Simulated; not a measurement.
Reaction (ligand exchange at the Si–O bond): `CCB(S)O[SiH3]` + `C#CS` → `C#CS[SiH3]` + `CCB(O)S`

Calculated with an electronic-structure code (gas phase, PBE0-D4/def2-TZVP geometries, no zero-point term in ΔE). CCSD(T)/CBS adds triple-zeta CCSD(T) − MP2 to the extrapolated MP2 energy (def2 sets, frozen cores). This one scheme is used for every species. DFT in def2-TZVPP. Each species was taken in one conformer, which may not be the lowest.

`CCB(S)O[SiH3]`:

Z-matrix (Å, degrees):
```
C
C 1 1.523
H 1 1.092 2 111.6
H 1 1.092 2 111.3 3 120.4
H 1 1.092 2 111.2 3 -120.4
B 2 1.572 1 115.0 3 -179.9
H 2 1.098 1 110.3 3 -57.4
H 2 1.098 1 110.4 3 57.4
O 6 1.356 2 120.2 1 0.7
S 6 1.829 2 121.5 1 -179.4
Si 9 1.648 6 139.2 2 179.5
H 10 1.342 6 95.8 2 -0.1
H 11 1.485 9 111.0 6 3.0
H 11 1.482 9 108.0 6 -117.7
H 11 1.482 9 107.8 6 123.5
```

`C#CS`:

Cartesian coordinates in Å:
```
C 0.563 1.002 -0.494
C 0.163 0.050 0.126
S -0.289 -1.255 1.081
H 0.906 1.841 -1.050
H -1.343 -1.637 0.338
```

`C#CS[SiH3]`:

Cartesian coordinates in Å:
```
C 1.029 -1.400 -1.561
C 0.778 -0.283 -1.187
S 0.449 1.292 -0.699
Si -0.692 0.761 1.051
H 1.252 -2.386 -1.893
H -1.882 -0.027 0.654
H 0.155 -0.016 1.986
H -1.089 2.059 1.648
```

`CCB(O)S`:

Cartesian coordinates in Å:
```
C -1.425 0.819 0.030
C -0.445 -0.272 0.444
B 0.947 -0.228 -0.281
O 1.188 0.740 -1.203
S 2.270 -1.441 0.071
H -1.018 1.812 0.228
H -2.372 0.731 0.569
H -1.643 0.770 -1.039
H -0.267 -0.233 1.526
H -0.885 -1.263 0.275
H 2.058 0.710 -1.609
H 1.594 -2.145 0.990
```

Question: Is it downhill or uphill in electronic energy at CCSD(T)/CBS, and by how much? (Estimate.)

Answer: Computed: Uphill: ΔE = +26.5 kJ/mol.

Question: What do these levels give: PBE-D4, r2SCAN-D4, PBE0-D4, PBE, PBE0, SCS-MP2/def2-TZVPP? (An estimate is asked.)

Answer: Computed: PBE-D4 11.8, r2SCAN-D4 21.5, PBE0-D4 16.2, PBE 10.5, PBE0 14.8, SCS-MP2/def2-TZVPP 29.8 kJ/mol.

Largest T1 diagnostic among the species: 0.013.

In def2-TZVPP, CCSD(T) changes the Hartree–Fock value by −14.8 kJ/mol (the triples alone add −3.1 kJ/mol) and MP2 changes it by −18.6 kJ/mol. From PBE to PBE0 (25 % exact exchange), in def2-TZVPP and without D4, ΔE moves by +4.3 kJ/mol.

Wall times of runs on species here (5 to 15 atoms): PBE0-D4/def2-TZVPP single point (4 runs), 1.9 to 4 s each on 2 to 4 threads, plus one NVIDIA H100 GPU for one of the runs; r2SCAN-D4/def2-TZVPP single point (4 runs), 2.9 to 7 s each on 2 to 4 threads, plus one NVIDIA H100 GPU for one of the runs; PBE0-D4/def2-TZVP relaxation (4 runs), 15 to 27 s each on 2 to 4 threads, plus one NVIDIA H100 GPU for one of the runs; PBE0-D4/def2-TZVP vibrational analysis (3 runs), 43 s to 3 min each on 2 to 4 threads. They ran on AMD EPYC 7R13 or Arm Neoverse V1 (where recorded). Some hosts and some GPUs were shared, so the times are rough. The program was a development build.
